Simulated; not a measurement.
Values are calculated unless marked as measured or tabulated.
All-electron atom: the thorium ion Th38+ in [Kr] 4d10 4f6.

Level of theory: non-relativistic Kohn-Sham, LDA (Slater exchange, Perdew-Wang correlation), spin-unpolarised, spherical densities, point nucleus; relativity is left out, which matters for an element this heavy (a radial shooting solver on a logarithmic mesh with Libxc functionals).

Energy parts (hartree):
part                       energy
total                 -23547.1530
kinetic                23542.2441
electron-nucleus      -53010.6704
Hartree                 6271.9397
exchange-correlation    -350.6665

Orbitals (lengths in bohr, moments of r in powers of bohr; <r^-3> diverges for s and p1/2):
| orbital | occ. | eigenvalue (hartree) | <r^-3> |
|---|---|---|---|
| 1s | 2 | -3577.300 | - |
| 2s | 2 | -661.0513 | - |
| 2p | 6 | -640.9471 | 26260 |
| 3s | 2 | -203.7630 | - |
| 3p | 6 | -194.0675 | 5977 |
| 3d | 10 | -175.9640 | 1082 |
| 4s | 2 | -84.62052 | - |
| 4p | 6 | -80.16298 | 1731 |
| 4d | 10 | -71.96684 | 296.2 |
| 4f | 6 | -61.10357 | 79.83 |

The highest occupied level is 4f at -1662.7 eV. Summed over all electrons, <r^2> = 3.758 bohr^2, which gives a Langevin (diamagnetic) susceptibility term of -2.98 x 10^-6 cm^3/mol. Virial ratio -V/T = 2.00021.

Time and hardware: the calculation behind this needed 0.09 s of wall time on one thread (processor not recorded).
